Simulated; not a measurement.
Computed with an electronic-structure code on PBE0-D4/def2-TZVP structures; ΔE is electronic, products minus reactants. CCSD(T)/CBS is the MP2 limit (def2-TZVPP, def2-QZVPP) plus CCSD(T) − MP2 in def2-TZVPP, frozen cores. This one scheme is used for every species. DFT in def2-TZVPP. Elements past krypton have def2 core potentials. For W outer-core shells are correlated without core-valence functions, which leaves a few kJ/mol of doubt a bond. Each species was taken in one conformer, which may not be the lowest.

Consider the ligand exchange at a W–F bond: `C[O][W](=[O])([F])=[S]` + NH₃ → `C[O][W]([NH2])(=[O])=[S]` + H–F.

```tsv
level	ΔE (kcal/mol)
r2SCANh-D4	13.3
revPBE	14.8
```

(1) What does CCSD(T)/CBS give? (An estimate is asked.)

(2) What do rigid-rotor, harmonic-oscillator terms from PBE0-D4/def2-TZVP frequencies (298.15 K, 1 bar) make of the CCSD(T)/CBS value? (Estimate.)

Largest T1 diagnostic among the species: 0.022, so the coupled-cluster value is less sure than usual.

## Answers

(1) The program gave: +9.8 kcal/mol. The listed levels differ from it by 3.5, 5.0 kcal/mol.

(2) The calculation gave: ΔZPE = -1.2 kcal/mol, ΔH = +8.9 kcal/mol, ΔS = -7 J/(mol·K), ΔG = +9.4 kcal/mol. Modes under 50 cm⁻¹ make the entropy rough.

Leaving LDA and LC-ωPBE aside and taking each functional with its dispersion term where it has one, the values, not all of them listed here, spread over 5.2 kcal/mol, from PBE-QIDH to B97M-V. LDA lies −2.9 kcal/mol from PBE without D4. From r2SCAN to r2SCAN0 (25 % exact exchange), in def2-TZVPP and without D4, ΔE moves by −1.8 kcal/mol.

CCSD(T)/CBS has its own doubt, a few kJ/mol and more with outer-core shells, so smaller differences from it don't rank the levels.

Wall times of runs on species here (2 to 11 atoms): PBE0-D4/def2-TZVPP single point (4 runs), 0.15 to 5.5 s each on 2 to 4 threads, plus one NVIDIA H100 GPU for one of the runs; PBE0-D4/def2-TZVP relaxation (4 runs), 0.76 s to 3.2 min each on 2 to 4 threads, plus one NVIDIA H100 GPU for one of the runs. They ran on AMD EPYC 7R13 or Arm Neoverse V1 (where recorded). Some hosts and some GPUs were shared, and the program was a development build.
